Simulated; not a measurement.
Two members of one family (AlAs nanocrystals, H-capped) that differ in charge, which shifts all levels, computed with an electronic-structure code in the gas phase. The two geometries come from different levels. Levels of anions in sets without diffuse functions are rough. The structures are stationary points that may keep the symmetry of their start.

First: Al10As9H26⁻, cut from wurtzite (singlet, charge -1, PBE-D4/def2-SVP geometry).

```xyz
45

Al   -0.083   -2.841   -3.455
As   -1.634   -3.970   -1.738
Al    2.600    0.043   -3.435
As    1.904    2.472   -3.320
As    0.797   -0.998   -2.050
Al   -0.979    0.542   -1.292
Al   -1.814   -3.198    0.639
As   -2.371   -0.796    0.358
Al    1.686    3.788   -1.171
As   -0.038    2.415    0.012
Al   -1.766    4.049    0.712
Al   -2.627    0.126    2.648
As   -3.221    2.515    2.180
Al    2.063   -1.990   -0.208
As    0.510   -3.027    1.467
As    2.820    0.065    1.032
Al    1.164    1.687    2.015
Al    0.702   -2.134    3.816
As   -0.267    0.153    3.388
H    -1.071   -2.345   -4.622
H     1.036   -3.964   -3.729
H    -3.078   -4.004   -2.237
H    -1.438   -5.487   -1.703
H     2.521   -0.453   -4.966
H     4.008   -0.006   -2.647
H     0.579    2.601   -4.068
H     2.742    3.279   -4.316
H    -1.951    1.019   -2.475
H    -2.841   -4.070    1.508
H    -3.798   -0.812   -0.193
H     1.127    5.260   -1.512
H     3.123    3.620   -0.454
H    -2.740    4.506   -0.481
H    -1.183    5.114    1.767
H    -3.687   -0.611    3.598
H    -4.657    2.454    1.658
H    -3.562    3.164    3.521
H     3.281   -2.969   -0.562
H     0.981   -4.478    1.561
H     3.680    0.863    0.059
H     3.903   -0.284    2.049
H     1.871    2.800    2.925
H    -0.245   -2.969    4.814
H     2.270   -1.950    4.146
H    -0.315    0.821    4.762
```

```
            level  HOMO (eV)  LUMO (eV)  gap (eV)
  PBE-D4/def2-SVP      -3.35       0.34      3.68
 PBE-D4/def2-TZVP      -3.41       0.21      3.62
   B3LYP-D4/6-31G      -4.04       1.23      5.27
 PBE0-D4/def2-SVP      -4.33       1.01      5.33
PBE0-D4/def2-TZVP      -4.35       0.90      5.25
```

Second: Al10As10H30, cut from zinc blende (singlet, charge 0, r2SCAN-D4/def2-SVP geometry).

Cartesian coordinates in Å:
```
Al 1.584 2.725 -0.088
Al 1.715 0.884 4.169
Al -2.294 2.126 0.396
Al -2.034 -0.294 3.780
Al 4.262 -0.410 0.568
Al -0.519 0.947 -2.957
Al 3.028 -2.031 -2.790
Al 0.234 -1.090 0.504
Al -4.045 -2.156 0.138
Al -1.417 -3.126 -2.619
As 2.092 2.669 2.376
As 3.697 1.633 -0.830
As -0.235 1.113 -0.510
As 0.266 -0.760 2.943
As -2.087 2.079 2.881
As -4.119 0.398 0.246
As 2.422 -1.811 -0.363
As 1.441 -0.339 -3.868
As -2.213 -0.833 -3.374
As -1.592 -2.590 -0.191
H 1.322 4.199 -0.616
H 3.117 0.301 4.625
H 0.728 1.644 5.173
H -2.710 3.513 -0.253
H -2.148 -0.350 5.362
H -3.153 -0.907 2.813
H 3.887 0.205 1.997
H 5.705 -0.986 0.234
H -0.746 2.327 -3.708
H 4.432 -1.278 -2.935
H 2.763 -3.467 -3.407
H -4.641 -2.758 1.481
H -4.708 -2.429 -1.292
H 0.088 -3.019 -3.151
H -2.406 -4.284 -3.070
H 3.535 3.108 2.447
H 1.491 3.961 2.889
H 4.757 2.704 -0.730
H 3.729 1.443 -2.326
H 0.613 -2.125 3.496
H -0.993 2.994 3.367
H -3.268 2.867 3.393
H -5.071 0.793 1.349
H -4.973 0.888 -0.905
H 2.633 -3.181 0.245
H 2.286 0.731 -4.527
H 0.906 -0.947 -5.143
H -2.489 -0.777 -4.857
H -3.578 -0.413 -2.886
H -1.295 -3.889 0.524
```

Problem. Estimate the same table for the second.

Solution. 
| level | HOMO (eV) | LUMO (eV) | gap (eV) |
| --- | --- | --- | --- |
| PBE-D4/def2-SVP | -6.23 | -2.36 | 3.87 |
| PBE-D4/def2-TZVP | -6.26 | -2.44 | 3.82 |
| B3LYP-D4/6-31G | -6.99 | -1.43 | 5.56 |
| PBE0-D4/def2-SVP | -7.26 | -1.68 | 5.57 |
| PBE0-D4/def2-TZVP | -7.26 | -1.74 | 5.51 |

Wall-clock times: B3LYP-D4/6-31G single point (2 runs, 45 to 50 atoms), 4.2 to 17 s each on one NVIDIA H100 GPU, with 4 to 5 threads; PBE-D4/def2-TZVP single point (4 runs, 45 to 50 atoms), 7.5 to 19 s each on one NVIDIA H100 GPU, with 4 to 5 threads; PBE-D4/def2-SVP single point (3 runs, 45 to 50 atoms), 4.1 to 22 s each on one NVIDIA H100 GPU, with 4 to 5 threads; PBE0-D4/def2-SVP single point (5 runs, 45 to 50 atoms), 6 to 69 s each on one NVIDIA H100 GPU, with 4 to 5 threads; PBE0-D4/def2-TZVP single point (4 runs, 45 to 50 atoms), 7.5 to 48 s each on one NVIDIA H100 GPU, with 4 to 5 threads; PBE-D4/def2-SVP relaxation (45 atoms), 58 s on one NVIDIA H100 GPU, with 4 threads; r2SCAN-D4/def2-SVP relaxation (50 atoms), 3.1 min on one NVIDIA H100 GPU, with 5 threads. They ran on one NVIDIA H100 GPU, with 4 to 5 threads of AMD EPYC 7R13. Launch command of the longest: `dft run in.yaml --threads 5 --pin off --events-out ev --progress --plain --max-ram 66560MiB --backend cuda --devices 0, --max-vram 37GiB`. Each time covers all that its run computed. The hosts and some GPUs were shared, and the program was a development build.
